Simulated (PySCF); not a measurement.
# How the electrostatic solvation energy scales with the dielectric constant

System: H3AlAsFO (SMILES [OH][Al]([F])[AsH2]), singlet, at the geometry of the source list. Level: PySCF with PBE0/6-31G. Sums are taken with unrounded values, so a last digit can differ.

IEF-PCM at a fixed geometry gives E(solvent) - E(gas) = -9.85 kcal/mol in dimethylsulfoxide (ε = 46.826). Other solvents: 2-propanol (ε = 19.264), chloroform (ε = 4.7113), toluene (ε = 2.3741).

Estimate the other solvents by scaling with f(ε) = (ε - 1)/(2ε + 1) (Onsager, for a dipole).

f = 0.4842 for dimethylsulfoxide; each estimate is -9.85 × f(ε)/0.4842.
| solvent | f(ε) | estimate (kcal/mol) | IEF-PCM run (kcal/mol) |
|---|---|---|---|
| 2-propanol | 0.4621 | -9.40 | -9.36 |
| chloroform | 0.3561 | -7.24 | -7.08 |
| toluene | 0.2390 | -4.86 | -4.67 |
The scaling leaves out higher multipoles, the cavity's shape and the solute's polarisation. Cavity and dispersion terms are in neither column.
